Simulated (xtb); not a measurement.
ammonia (H3N), singlet, geometry from GFN2-xTB, atoms displaced at random by about 0.02 Å a coordinate.

Input for xtb:
```
$ xtb mol.xyz --gfn 1 --opt --json

# file mol.xyz
4

N      0.02093318     0.03642154     0.12708184
H      0.01991913     0.93492265    -0.26123489
H      0.79837595    -0.52099016    -0.21368087
H     -0.80985012    -0.46347726    -0.26013554
```

**Question.** Give the total energy at the end of the optimisation at the level GFN1-xTB (xtb 6.7.1).

**Answer.** -4.830469 Ha

**Question.** What HOMO-LUMO gap does GFN1-xTB give?

**Answer.** 7.63 eV
